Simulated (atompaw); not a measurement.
## Building the PAW (atompaw) potential for francium (PBEsol, scalar-relativistic).

Fr (Z = 87), PAW, made with atompaw 4.2.0.5 (PBEsol, scalar-relativistic). Core [Xe] 4f14 5d10, reference 6s2 6p6 7s1 7p0. Waves: 6s (bound): rc 1.90 bohr; 7s (bound): rc 2.40 bohr; 6p (bound): rc 3.00 bohr; 7p (bound, empty): rc 3.00 bohr; 6d channel at 0.5 Ry: rc 3.00 bohr; 6d channel at 0.8 Ry: rc 3.00 bohr. Local part: ultrasoft scheme with l = 3 at 0 Ry, radius 2.70 bohr. Core correction: smooth core density matched at 3.00 bohr. Augmentation charge: besselshape compensation charge, radius 2.70 bohr; PAW radius 3.00 bohr; waves and projectors: custom polynom vanderbiltortho.

All-electron outer shells of the reference configuration (PBEsol, scalar-relativistic, ld1.x):

```csv
shell,level (eV),outermost node (bohr),outermost maximum (bohr)
5d,-57.61,0.47,0.90
6s,-28.53,0.88,1.58
6p,-12.24,1.01,1.93
7s,-2.17,2.12,4.58
7p,-0.58,2.81,6.92
```

Problem. Does the generator finish with these settings?

Solution. Yes, a potential is produced.

Problem. Estimate the cutoffs (Ry, on a coarse ladder) from which the occupation-weighted sum of valence levels, in a spherical-Bessel basis at the reference potential, stays within 10 and 1 mRy of its value at 400 Ry.

Solution. 15 Ry and 30 Ry.

Problem. What does a ghost test show?

Solution. No extra level below or beside the all-electron valence levels (s, p, d, f tested). The logarithmic derivative shows an extra or strongly shifted pseudo pole above the reference energy (s near 1.56 Ry).

Problem. Is the overlap operator S = 1 + Σ q|β⟩⟨β| positive definite (Bessel basis up to 400 Ry)?

Solution. Yes: its lowest eigenvalue is 0.18 (s channel).

Problem. Which valence shell sets the plane-wave cutoff?

Solution. 6s: its level needs 18 Ry to come within 1 mRy, against 8 Ry for 6p.

Timing: the atompaw run behind this took 26 s of wall time on one thread (processor not recorded).
